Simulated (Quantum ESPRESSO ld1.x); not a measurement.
Values are calculated unless marked as measured or tabulated.
Cm, configuration [Rn] 5f7 6d1 7s2 (the NIST ground configuration). Level of theory: scalar-relativistic Kohn-Sham, LDA (Slater exchange, Gunnarsson-Lundqvist correlation), spin-unpolarised, spherical densities, point nucleus (ld1.x of Quantum ESPRESSO 7.5).

Unscreened Slater integrals over Kohn-Sham orbitals (hartree). Empty in this configuration: 7p.

\begin{tabular}{lr}
integral & value \\ \hline
F0(6d,6d) & 0.29214 \\
F2(6d,6d) & 0.14602 \\
F4(6d,6d) & 0.094261 \\
F0(6d,7s) & 0.25853 \\
G2(6d,7s) & 0.10658 \\
F0(6d,5f) & 0.37781 \\
F2(6d,5f) & 0.10965 \\
F4(6d,5f) & 0.056060 \\
G1(6d,5f) & 0.063143 \\
G3(6d,5f) & 0.045667 \\
G5(6d,5f) & 0.033929 \\
F0(6d,6p) & 0.36281 \\
F2(6d,6p) & 0.15354 \\
G1(6d,6p) & 0.15710 \\
G3(6d,6p) & 0.097256 \\
F0(6d,7p) & 0.19079 \\
F2(6d,7p) & 0.071918 \\
G1(6d,7p) & 0.056924 \\
G3(6d,7p) & 0.038508 \\
F0(7s,7s) & 0.23953 \\
F0(7s,5f) & 0.30458 \\
G3(7s,5f) & 0.017091 \\
F0(7s,6p) & 0.29618 \\
G1(7s,6p) & 0.028457 \\
F0(7s,7p) & 0.18486 \\
G1(7s,7p) & 0.094391 \\
F0(5f,5f) & 0.74555 \\
F2(5f,5f) & 0.36575 \\
F4(5f,5f) & 0.23734 \\
F6(5f,5f) & 0.17373 \\
F0(5f,6p) & 0.60084 \\
F2(5f,6p) & 0.26665 \\
G2(5f,6p) & 0.17969 \\
G4(5f,6p) & 0.13151 \\
F0(5f,7p) & 0.20701 \\
F2(5f,7p) & 0.027082 \\
G2(5f,7p) & 0.0065320 \\
G4(5f,7p) & 0.0057545 \\
F0(6p,6p) & 0.53552 \\
F2(6p,6p) & 0.29163 \\
F0(6p,7p) & 0.20372 \\
F2(6p,7p) & 0.038371 \\
G0(6p,7p) & 0.0060476 \\
G2(6p,7p) & 0.0081775 \\
F0(7p,7p) & 0.15850 \\
F2(7p,7p) & 0.084832 \\
\end{tabular}

Derived for the open shells (J is the average intra-shell exchange parameter used in DFT+U). 5f: F4/F2 = 0.649, F6/F2 = 0.475, J = (286 F2 + 195 F4 + 250 F6)/6435 = 0.03020 hartree. 6d: Racah B = F2/49 - 5 F4/441 = 0.001911 hartree, C = 35 F4/441 = 0.007481 hartree, C/B = 3.91, F4/F2 = 0.646, J = (F2 + F4)/14 = 0.01716 hartree.

Cost: the run behind this took 1.9 s of wall time on one thread (processor not recorded).
